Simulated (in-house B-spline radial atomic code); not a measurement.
Orbital energies and mean radii along the 14-electron series, configuration 1s2 2s2 2p6 3s2 3p1/2(2). The effective charge is n√(-2ε), a non-relativistic measure. Computed with a radial B-spline atomic code at the basis-set limit: Dirac-Hartree-Fock, jj configuration that fills j = l - 1/2 first, finite nuclei.

```json
{"ion": "U78+", "Z": "92", "energy of 1s1/2 (Eh)": "-4552.58", "mean radius of 1s1/2 (bohr)": "0.013651", "energy of 3s1/2 (Eh)": "-429.3", "mean radius of 3s1/2 (bohr)": "0.13741", "energy of 3p1/2 (Eh)": "-420.35", "mean radius of 3p1/2 (bohr)": "0.12803", "energy of 2s1/2 (Eh)": "-1067.01", "mean radius of 2s1/2 (bohr)": "0.05588", "effective charge of 1s1/2": "95.421"}
{"ion": "Np79+", "Z": "93", "energy of 1s1/2 (Eh)": "-4672.39", "mean radius of 1s1/2 (bohr)": "0.013432", "energy of 3s1/2 (Eh)": "-441.37", "mean radius of 3s1/2 (bohr)": "0.13529", "energy of 3p1/2 (Eh)": "-432.24", "mean radius of 3p1/2 (bohr)": "0.12599", "energy of 2s1/2 (Eh)": "-1097.39", "mean radius of 2s1/2 (bohr)": "0.054962", "effective charge of 1s1/2": "96.668"}
{"ion": "Pu80+", "Z": "94", "energy of 1s1/2 (Eh)": "-4794.05", "mean radius of 1s1/2 (bohr)": "0.013219", "energy of 3s1/2 (Eh)": "-453.66", "mean radius of 3s1/2 (bohr)": "0.13322", "energy of 3p1/2 (Eh)": "-444.37", "mean radius of 3p1/2 (bohr)": "0.12399", "energy of 2s1/2 (Eh)": "-1128.37", "mean radius of 2s1/2 (bohr)": "0.054063", "effective charge of 1s1/2": "97.919"}
{"ion": "Am81+", "Z": "95", "energy of 1s1/2 (Eh)": "-4918.39", "mean radius of 1s1/2 (bohr)": "0.013008", "energy of 3s1/2 (Eh)": "-466.21", "mean radius of 3s1/2 (bohr)": "0.13118", "energy of 3p1/2 (Eh)": "-456.75", "mean radius of 3p1/2 (bohr)": "0.12202", "energy of 2s1/2 (Eh)": "-1160.08", "mean radius of 2s1/2 (bohr)": "0.053176", "effective charge of 1s1/2": "99.181"}
{"ion": "Cm82+", "Z": "96", "energy of 1s1/2 (Eh)": "-5045.45", "mean radius of 1s1/2 (bohr)": "0.0128", "energy of 3s1/2 (Eh)": "-479.03", "mean radius of 3s1/2 (bohr)": "0.12917", "energy of 3p1/2 (Eh)": "-469.39", "mean radius of 3p1/2 (bohr)": "0.12009", "energy of 2s1/2 (Eh)": "-1192.55", "mean radius of 2s1/2 (bohr)": "0.052302", "effective charge of 1s1/2": "100.45"}
{"ion": "Bk83+", "Z": "97", "energy of 1s1/2 (Eh)": "?", "mean radius of 1s1/2 (bohr)": "?", "energy of 3s1/2 (Eh)": "?", "mean radius of 3s1/2 (bohr)": "?", "energy of 3p1/2 (Eh)": "?", "mean radius of 3p1/2 (bohr)": "?", "energy of 2s1/2 (Eh)": "?", "mean radius of 2s1/2 (bohr)": "?", "effective charge of 1s1/2": "?"}
{"ion": "Cf84+", "Z": "98", "energy of 1s1/2 (Eh)": "-5306.74", "mean radius of 1s1/2 (bohr)": "0.012393", "energy of 3s1/2 (Eh)": "-505.44", "mean radius of 3s1/2 (bohr)": "0.12527", "energy of 3p1/2 (Eh)": "-495.45", "mean radius of 3p1/2 (bohr)": "0.11633", "energy of 2s1/2 (Eh)": "-1259.62", "mean radius of 2s1/2 (bohr)": "0.050598", "effective charge of 1s1/2": "103.02"}
{"ion": "Es85+", "Z": "99", "energy of 1s1/2 (Eh)": "?", "mean radius of 1s1/2 (bohr)": "?", "energy of 3s1/2 (Eh)": "?", "mean radius of 3s1/2 (bohr)": "?", "energy of 3p1/2 (Eh)": "?", "mean radius of 3p1/2 (bohr)": "?", "energy of 2s1/2 (Eh)": "?", "mean radius of 2s1/2 (bohr)": "?", "effective charge of 1s1/2": "?"}
{"ion": "Fm86+", "Z": "100", "energy of 1s1/2 (Eh)": "-5578.66", "mean radius of 1s1/2 (bohr)": "0.011998", "energy of 3s1/2 (Eh)": "-532.94", "mean radius of 3s1/2 (bohr)": "0.12149", "energy of 3p1/2 (Eh)": "-522.61", "mean radius of 3p1/2 (bohr)": "0.11269", "energy of 2s1/2 (Eh)": "-1329.8", "mean radius of 2s1/2 (bohr)": "0.048945", "effective charge of 1s1/2": "105.63"}
{"ion": "Md87+", "Z": "101", "energy of 1s1/2 (Eh)": "-5718.85", "mean radius of 1s1/2 (bohr)": "0.011804", "energy of 3s1/2 (Eh)": "-547.12", "mean radius of 3s1/2 (bohr)": "0.11965", "energy of 3p1/2 (Eh)": "-536.62", "mean radius of 3p1/2 (bohr)": "0.11091", "energy of 2s1/2 (Eh)": "-1366.13", "mean radius of 2s1/2 (bohr)": "0.048136", "effective charge of 1s1/2": "106.95"}
{"ion": "No88+", "Z": "102", "energy of 1s1/2 (Eh)": "-5861.94", "mean radius of 1s1/2 (bohr)": "0.011613", "energy of 3s1/2 (Eh)": "-561.6", "mean radius of 3s1/2 (bohr)": "0.11784", "energy of 3p1/2 (Eh)": "-550.93", "mean radius of 3p1/2 (bohr)": "0.10916", "energy of 2s1/2 (Eh)": "-1403.31", "mean radius of 2s1/2 (bohr)": "0.047339", "effective charge of 1s1/2": "108.28"}
{"ion": "Lr89+", "Z": "103", "energy of 1s1/2 (Eh)": "-6007.83", "mean radius of 1s1/2 (bohr)": "0.011425", "energy of 3s1/2 (Eh)": "-576.38", "mean radius of 3s1/2 (bohr)": "0.11605", "energy of 3p1/2 (Eh)": "-565.55", "mean radius of 3p1/2 (bohr)": "0.10744", "energy of 2s1/2 (Eh)": "-1441.35", "mean radius of 2s1/2 (bohr)": "0.046553", "effective charge of 1s1/2": "109.62"}
{"ion": "Rf90+", "Z": "104", "energy of 1s1/2 (Eh)": "?", "mean radius of 1s1/2 (bohr)": "?", "energy of 3s1/2 (Eh)": "?", "mean radius of 3s1/2 (bohr)": "?", "energy of 3p1/2 (Eh)": "?", "mean radius of 3p1/2 (bohr)": "?", "energy of 2s1/2 (Eh)": "?", "mean radius of 2s1/2 (bohr)": "?", "effective charge of 1s1/2": "?"}
{"ion": "Db91+", "Z": "105", "energy of 1s1/2 (Eh)": "-6309.26", "mean radius of 1s1/2 (bohr)": "0.011054", "energy of 3s1/2 (Eh)": "-606.9", "mean radius of 3s1/2 (bohr)": "0.11256", "energy of 3p1/2 (Eh)": "-595.76", "mean radius of 3p1/2 (bohr)": "0.10406", "energy of 2s1/2 (Eh)": "-1520.26", "mean radius of 2s1/2 (bohr)": "0.045011", "effective charge of 1s1/2": "112.33"}
{"ion": "Sg92+", "Z": "106", "energy of 1s1/2 (Eh)": "-6464.82", "mean radius of 1s1/2 (bohr)": "0.010871", "energy of 3s1/2 (Eh)": "-622.66", "mean radius of 3s1/2 (bohr)": "0.11085", "energy of 3p1/2 (Eh)": "-611.36", "mean radius of 3p1/2 (bohr)": "0.1024", "energy of 2s1/2 (Eh)": "-1561.17", "mean radius of 2s1/2 (bohr)": "0.044255", "effective charge of 1s1/2": "113.71"}
{"ion": "Bh93+", "Z": "107", "energy of 1s1/2 (Eh)": "-6623.75", "mean radius of 1s1/2 (bohr)": "0.010691", "energy of 3s1/2 (Eh)": "-638.76", "mean radius of 3s1/2 (bohr)": "0.10917", "energy of 3p1/2 (Eh)": "-627.32", "mean radius of 3p1/2 (bohr)": "0.10077", "energy of 2s1/2 (Eh)": "-1603.1", "mean radius of 2s1/2 (bohr)": "0.043508", "effective charge of 1s1/2": "115.1"}
```

Fill in the row of Bk83+.

energy of 1s1/2 (Eh): -5174.83; mean radius of 1s1/2 (bohr): 0.012595; energy of 3s1/2 (Eh): -492.1; mean radius of 3s1/2 (bohr): 0.1272; energy of 3p1/2 (Eh): -482.28; mean radius of 3p1/2 (bohr): 0.11819; energy of 2s1/2 (Eh): -1225.71; mean radius of 2s1/2 (bohr): 0.051443; effective charge of 1s1/2: 101.73.

Fill in the row of Es85+.

energy of 1s1/2 (Eh): -5441.38; mean radius of 1s1/2 (bohr): 0.012194; energy of 3s1/2 (Eh): -519.05; mean radius of 3s1/2 (bohr): 0.12336; energy of 3p1/2 (Eh): -508.89; mean radius of 3p1/2 (bohr): 0.11449; energy of 2s1/2 (Eh): -1294.32; mean radius of 2s1/2 (bohr): 0.049765; effective charge of 1s1/2: 104.32.

Fill in the row of Rf90+.

energy of 1s1/2 (Eh): -6156.96; mean radius of 1s1/2 (bohr): 0.011238; energy of 3s1/2 (Eh): -591.48; mean radius of 3s1/2 (bohr): 0.1143; energy of 3p1/2 (Eh): -580.49; mean radius of 3p1/2 (bohr): 0.10574; energy of 2s1/2 (Eh): -1480.33; mean radius of 2s1/2 (bohr): 0.045777; effective charge of 1s1/2: 110.97.

How does the screening of 1s1/2 change?

Z less the effective charge goes from -3.42 at Z = 92 to -8.10 at Z = 107; as the effective charge is taken from the energy by the non-relativistic formula, relativistic binding enters this too.

Time and hardware: 16 timed runs behind this took 0.12 to 0.2 s of wall time each (median 0.19 s), on one thread (processor not recorded).
